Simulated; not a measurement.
Isolated molecules relaxed with PBE0-D4/def2-TZVP; ΔE leaves out vibrations. CBS: MP2 limit from def2 TZ/QZ plus the TZ coupled-cluster correction, frozen cores. DFT in def2-TZVPP. B3LYP here is the variant with VWN-RPA as its local correlation; programs differ in this. def2 core potentials past Kr. For Hf outer-core shells are correlated without core-valence functions, which leaves a few kJ/mol of doubt a bond. One conformer a species, not always the lowest.

`C[SiH](C)CCl` + `[F][Hf]([F])([F])[Cl]` → `C[SiH](Cl)CCl` + `[CH3][Hf]([F])([F])[F]`  (redistribution)

**Question.** Is it downhill or uphill in electronic energy at CCSD(T)/CBS, and by how much? (Best estimate.)

**Answer.** Computed: Uphill: ΔE = +87.7 kJ/mol.

**Question.** What do these levels give: r2SCAN-D4, PBE0-D4, B3LYP-D4, ωB97X-V, B2PLYP, PBE0, B3LYP, MP2/def2-TZVPP, SCS-MP2/def2-TZVPP, CCSD(T)/def2-TZVPP, SCS-MP2/def2-QZVPP, HF/CBS(def2)? (Best estimate.)

**Answer.** The calculation gave: r2SCAN-D4 92.3, PBE0-D4 89.7, B3LYP-D4 90.0, ωB97X-V 91.2, B2PLYP 90.4, PBE0 88.7, B3LYP 88.4, MP2/def2-TZVPP 90.5, SCS-MP2/def2-TZVPP 90.6, CCSD(T)/def2-TZVPP 90.8, SCS-MP2/def2-QZVPP 89.1, HF/CBS(def2) 96.6 kJ/mol.

Largest T1 diagnostic among the species: 0.016.

In def2-TZVPP, CCSD(T) changes the Hartree–Fock value by −5.4 kJ/mol (the triples alone add +0.7 kJ/mol) and MP2 changes it by −5.6 kJ/mol.

Wall-clock times of runs on species here (5 to 14 atoms): PBE0-D4/def2-TZVPP single point (4 runs), 1.6 to 3.9 s each; r2SCAN-D4/def2-TZVPP single point (4 runs), 3.1 to 4.9 s each; PBE0-D4/def2-TZVP relaxation (4 runs), 8.5 to 27 s each; CCSD(T)/def2-TZVPP single point (4 runs), 70 s to 6 min each. They ran on 4 threads of Arm Neoverse V2 or Intel Xeon at 2.6 GHz. The hosts were shared, and the program was a development build.
